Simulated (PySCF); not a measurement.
Estimate the missing entries of this data sheet.

Compound: C₆H₁₃NOSi.
InChI=1S/C6H13NOSi/c1-3-5-6-9(7)8-4-2/h9H,4,6-7H2,1-2H3/t9-/m1/s1

Conformer (atom-mapped SMILES and torsion angles): `[CH3:1][C:2]#[C:3][CH2:4][Si@H:5]([NH2:6])[O:7][CH2:8][CH3:9]`: C3–C4–Si5–N6 -57°, C4–Si5–O7–C8 54°, Si5–O7–C8–C9 65°, H–N6–Si5–C4 -176°, H–N6–Si5–C4 48°.

```tsv
property	level	value
point group of the GFN2-xTB geometry	GFN2-xTB	C1
rotational constants A, B, C of the GFN2-xTB geometry	GFN2-xTB	?
dipole moment	PBE0/pcSseg-1	1.44 D
HOMO energy	PBE0/pcSseg-1	?
LUMO energy	PBE0/pcSseg-1	1.22 eV
13C chemical shifts (computed TMS as zero) by class	GIAO PBE0/pcSseg-1	?
1H chemical shifts (computed TMS as zero) by class	GIAO PBE0/pcSseg-1	?
isotropic shieldings of nuclei other than C and H, by class	GIAO PBE0/pcSseg-1	236 (1 N), 275 (1 O), 374 (1 Si) ppm
```

Gas-phase values; electronic properties from PySCF, density fitting. Isolated species at its GFN2-xTB geometry (one conformer only). NMR classes are plain means over equivalent atoms (diastereotopic ones count apart unless rotation or inversion swaps them), as if these changed places fast; in this geometry the members of some classes differ.

(1) What is the HOMO energy?

(2) The 13C chemical shifts (computed TMS as zero) by class?

(3) What are the 1H chemical shifts (computed TMS as zero) by class?

(4) What are the rotational constants A, B, C of the GFN2-xTB geometry?

Answers

(1) -6.77 eV.

(2) 80.9 (1 C), 80.5 (1 C), 63.5 (1 C), 22.1 (1 C), 5.5 (1 C), 5.0 (1 C) ppm.

(3) 5.00 (1 H), 4.08 (1 H), 3.95 (1 H), 1.94 (3 H), 1.92 (1 H), 1.49 (1 H), 1.47 (3 H), 0.91 (2 H) ppm.

(4) 3.341, 0.552, 0.534 GHz.

With B = h/(8π²I), that is 505.379 GHz u Å² over I, the principal moments of inertia are 151.3, 914.8 and 946.5 u Å² (most abundant isotopes). The dipole equals about 4.8 × 10⁻³⁰ C·m (1 D = 3.33564 × 10⁻³⁰ C·m). A dipole of 1.44 D is allowed in C1, and pure rotational transitions are dipole-allowed. The rotational constants make it an asymmetric top with κ = (2B − A − C)/(A − C) = -0.99, nearer the prolate limit (−1).

Run time: the PBE0/pcSseg-1 NMR shielding run behind this (22 atoms in its input) needed 94 s of wall time on one thread of Arm Neoverse N1, with a peak memory of 1.1 GiB. The host was shared, so the time is rough.
